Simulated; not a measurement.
`NC(O)(F)[SiH2]O` → C• + F• + 6 H• + N• + 2 O• + Si•  (atomization)

Calculated with an electronic-structure code (gas phase, PBE0-D4/def2-TZVP geometries, no zero-point term in ΔE). CCSD(T)/CBS adds triple-zeta CCSD(T) − MP2 to the extrapolated MP2 energy (def2 sets, frozen cores). This one scheme is used for every species, atoms too. Open shells (•) are unrestricted, without spin–orbit coupling. Spin–orbit coupling would lower the free atoms: a little for C, F, O, Si. Each species was taken in one conformer, which may not be the lowest.

```json
{"species": "`NC(O)(F)[SiH2]O`", "CCSD/def2-TZVPP energy (Eh)": "-635.37865"}
{"species": "C•", "CCSD/def2-TZVPP energy (Eh)": "-37.77900"}
{"species": "F•", "CCSD/def2-TZVPP energy (Eh)": "-99.62162"}
{"species": "H•", "CCSD/def2-TZVPP energy (Eh)": "-0.49981"}
{"species": "N•", "CCSD/def2-TZVPP energy (Eh)": "-54.51368"}
{"species": "O•", "CCSD/def2-TZVPP energy (Eh)": "-74.97390"}
{"species": "Si•", "CCSD/def2-TZVPP energy (Eh)": "-288.92521"}
```

(1) Work out ΔE.

Largest T1 diagnostic among the species: 0.012.

Results:

(1) ΔE = 6 × (-0.49981) + 2 × (-74.97390) + (-37.77900) + (-99.62162) + (-54.51368) + (-288.92521) − (-635.37865) = 1.59248 Eh = +4181.1 kJ/mol. CCSD(T)/CBS gives +4403.5 kJ/mol.

The D4 term adds +38.8 kJ/mol with B3LYP and +20.3 kJ/mol with PBE0; it sums over pairs of atoms, weighted by their polarisabilities, and B3LYP, whose exchange is more repulsive, gets the larger term. In def2-TZVPP, CCSD(T) changes the Hartree–Fock value by +1291.2 kJ/mol (the triples alone add +77.9 kJ/mol) and MP2 changes it by +1397.2 kJ/mol; breaking electron pairs costs correlation energy, which Hartree–Fock lacks.

B3LYP here is the variant with VWN-RPA as its local correlation; programs differ in this.

For atomizations the MP2-based limit and the directly extrapolated one differ by several kJ/mol either way, and by 10 to 25 for some Ge, Se and Sn compounds, so smaller differences from it don't rank the levels.

Wall-clock times of runs on species here (12 atoms): PBE0-D4/def2-TZVPP single point, 8 s; PBE0-D4/def2-TZVP relaxation, 1.8 min; CCSD(T)/def2-TZVPP single point, 7.6 min. They ran on 4 threads of Intel Xeon at 2.5 GHz. The hosts were shared, so the times are rough. The program was a development build.
